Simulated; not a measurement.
Reaction (redistribution): `O[SiH2]I` + `C=C[Si](C)(F)Cl` → `C=C[SiH2]I` + `C[Si](O)(F)Cl`

Calculated with an electronic-structure code (gas phase, PBE0-D4/def2-TZVP geometries, no zero-point term in ΔE). CCSD(T)/CBS adds triple-zeta CCSD(T) − MP2 to the extrapolated MP2 energy (def2 sets, frozen cores). Functionals use def2-TZVPP. B3LYP here is the variant with VWN-RPA as its local correlation; programs differ in this. def2 core potentials past Kr. For I outer-core shells are correlated without core-valence functions, which leaves a few kJ/mol of doubt a bond. Each species was taken in one conformer, which may not be the lowest.

```csv
level,ΔE (kcal/mol)
PBE0-D4,-4.9
B3LYP,-4.8
HF/def2-TZVPP,-5.3
MP2/def2-QZVPP,-4.8
```

Problem. What does CCSD(T)/CBS give? (Best estimate.)

Solution. The program gave: -4.9 kcal/mol. The listed levels differ from it by 0.0, 0.1, -0.4, 0.1 kcal/mol.

Largest T1 diagnostic among the species: 0.011.

CCSD(T)/CBS has its own doubt, a few kJ/mol and more with outer-core shells, so smaller differences from it don't rank the levels.

Wall-clock times of runs on species here: PBE0-D4/def2-TZVP vibrational analysis (3 runs), 1.7 to 1.8 min each. They ran on 2 to 4 threads of AMD EPYC (where recorded). Some shared hosts; development build.
